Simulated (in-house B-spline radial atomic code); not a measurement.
Inner levels of fermium as electrons are removed. A shift is the extra binding of the orbital against the neutral atom ([Rn] 5f12 7s2). The density at the nucleus is averaged over the nuclear charge. Computed with a B-spline radial code for spherical atoms: Dirac-Hartree-Fock, average of the configuration, finite nuclei.

```csv
ion,configuration,shift of 1s1/2 (eV),radius of 1s1/2 (bohr),Σ<r²> (bohr²),change of density at nucleus (bohr⁻³)
Fm82+,[Ne] 3s2 3p6,7655.05,0.012003,0.16763,-78744.8
Fm83+,[Ne] 3s2 3p5,?,?,?,?
Fm84+,[Ne] 3s2 3p4,8249.94,0.012,0.12929,-87022.6
Fm85+,[Ne] 3s2 3p3,8550.81,0.011998,0.11053,-91316.7
Fm86+,[Ne] 3s2 3p2,8853.97,0.011996,0.09205,-95717.2
Fm87+,[Ne] 3s2 3p1,9159.43,0.011995,0.073833,-100226
Fm88+,[Ne] 3s2,9467.17,0.011993,0.055878,-104844
Fm89+,[Ne] 3s1,9774.7,0.011992,0.038926,-313788
Fm90+,[He] 2s2 2p6,?,?,?,?
Fm91+,[He] 2s2 2p5,?,?,?,?
Fm92+,[He] 2s2 2p4,11529.1,0.011978,0.016548,-563270
Fm93+,[He] 2s2 2p3,12260.5,0.011971,0.013819,-582810
Fm94+,[He] 2s2 2p2,12997.8,0.011964,0.011144,-602892
Fm95+,[He] 2s2 2p1,13741.1,0.011957,0.0085239,-623530
Fm96+,[He] 2s2,14490.4,0.01195,0.0059563,-644736
Fm97+,[He] 2s1,15205.4,0.011949,0.0031611,-1.44084e+06
Fm98+,1s2,15925,0.011943,0.00040541,-2.24934e+06
Fm99+,1s1,18131.2,0.011881,0.00020055,-6.30995e+06
```

Problem. Fill in the row of Fm83+.

Solution. shift of 1s1/2 (eV): 7951.35; radius of 1s1/2 (bohr): 0.012001; Σ<r²> (bohr²): 0.14832; change of density at nucleus (bohr⁻³): -82832.7.

Problem. Fill in the row of Fm90+.

Solution. shift of 1s1/2 (eV): 10084.2; radius of 1s1/2 (bohr): 0.011991; Σ<r²> (bohr²): 0.022177; change of density at nucleus (bohr⁻³): -525769.

Problem. Fill in the row of Fm91+.

Solution. shift of 1s1/2 (eV): 10803.7; radius of 1s1/2 (bohr): 0.011985; Σ<r²> (bohr²): 0.019334; change of density at nucleus (bohr⁻³): -544260.

Time and hardware: 19 timed runs behind this took 0.08 to 2.6 s of wall time each (median 0.4 s), on one thread (processor not recorded).
